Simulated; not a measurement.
Bond stretch in Ge2, singlet (an excited spin state: the ground state is a triplet).

RHF/cc-pVDZ; RKS-PBE = restricted PBE/cc-pVDZ; RKS-CAM-B3LYP = unnamed code with restricted CAM-B3LYP/cc-pVDZ; FCI = unnamed code with full CI/cc-pVDZ, cores with 3d frozen.

All curves are set to zero at 2.50 Å and compared with full CI in the same basis at 2.50, 2.58, 2.73, 2.84, 3.03, 3.24, 3.51, 3.85, 4.23 Å.

Which method stays most parallel to full CI over these points, and which least?

RKS-PBE has the smallest spread and RKS-CAM-B3LYP the largest. In order (kcal/mol): RKS-PBE 25.32, RHF 31.99, RKS-CAM-B3LYP 46.07.

Errors against full CI at some of the points (kcal/mol):

| method | 3.03 Å | 3.85 Å | 4.23 Å |
|---|---|---|---|
| RKS-PBE | 3.4 | 17.3 | 25.3 |
| RHF | 15.9 | 31.3 | 32.0 |
| RKS-CAM-B3LYP | 11.8 | 37.9 | 46.1 |

The scan ran from 1.72 to 8.17 Å; beyond the distances shown full CI changes its symmetry label. The restricted form behind RHF, RKS-PBE, RKS-CAM-B3LYP keeps the bonding electrons paired and can't separate into open-shell fragments. Also computed but left out beside FCI, since their determinant holds another spin at the minimum (<S²> over 0.7 above the pure value): UHF, UMP2, UCCSD, UCCSD(T), UKS-PBE, UKS-CAM-B3LYP, UKS-B3LYP/6-31G*, UKS-M06-2X/6-31G*, UHF/3-21G.
